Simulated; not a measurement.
Coupled-cluster diagnostics for Cr(CH)(OH)3 (CH₄CrO₃).

Geometry of the singlet (PBE-D4/def2-SVP):

```xyz
9

Cr   -0.103   -0.081    0.148
C     0.919    0.610   -0.878
H     1.649    1.090   -1.556
O     0.817   -0.059    1.665
H     0.223   -0.478    2.330
O    -0.435   -1.705   -0.433
H     0.055   -2.036   -1.208
O    -1.555    0.907    0.209
H    -1.570    1.752   -0.276
```

Correlated methods freeze 9 core orbitals; core or outer-core shells of Cr are correlated, in sets that lack core-valence functions. The geometry of the singlet was relaxed on an unsound state (restricted singlet, unstable towards broken spin symmetry at other levels and untested here).

Task: Estimate the CCSD(T) correlation energy, the shares of MP2 and (T), T1 and the reference's ⟨S²⟩ for: charge 0, singlet, own geometry in def2-TZVP; and the rough time on 4 threads of Arm Neoverse V1 on a shared host.

Result: 
```csv
state,basis,correlation (eV),MP2 share (%),(T) share (%),T1,⟨S²⟩ (pure),wall time,remarks
"charge 0, singlet, own geometry",def2-TZVP,-43.586,96.3,6.4,0.078,0.00 (0.00),2.6 min,"large T1 (0.078), restricted SCF unstable"
```
Customary marks for T1 are 0.02 (closed shells), 0.045 (open shells) and about 0.05 (3d metals). T1 exceeds 0.02 in 1 of 1 rows and 0.045 in 1; the higher it lies, the less the single-reference result can be trusted.
